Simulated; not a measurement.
Values are calculated unless marked as measured or tabulated.
Question: Coulomb parameter of the 4d shell of neutral zirconium in the model configuration [Kr] 4d2.5 5s1.5, as a second difference U = [E(n + 0.5) + E(n - 0.5) - 2 E(n)] / (0.5)^2 with all orbitals relaxed. "Bare": the charge of the atom changes with n. "Screened": the 5s shell takes up the change at fixed total charge, which measures U(4d,4d) + U(5s,5s) - 2 U(4d,5s). Code: a radial shooting solver on a logarithmic mesh with Libxc functionals. Model: scalar-relativistic Kohn-Sham, LDA (Slater exchange, Perdew-Wang correlation), spin-unpolarised, spherical densities, finite nucleus; Fermi nuclear charge, rms radius 4.2694 fm. Estimate both.

Answer: U(bare) = 6.837 eV, U(screened by 5s) = 0.690 eV, against the Slater integral F0(4d,4d) = 10.477 eV with frozen orbitals. The step up makes a negative ion, whose loosely bound charge lowers the bare value.

Time and hardware: 5 timed runs behind this needed 0.08 s of wall time each, on one thread (processor not recorded).
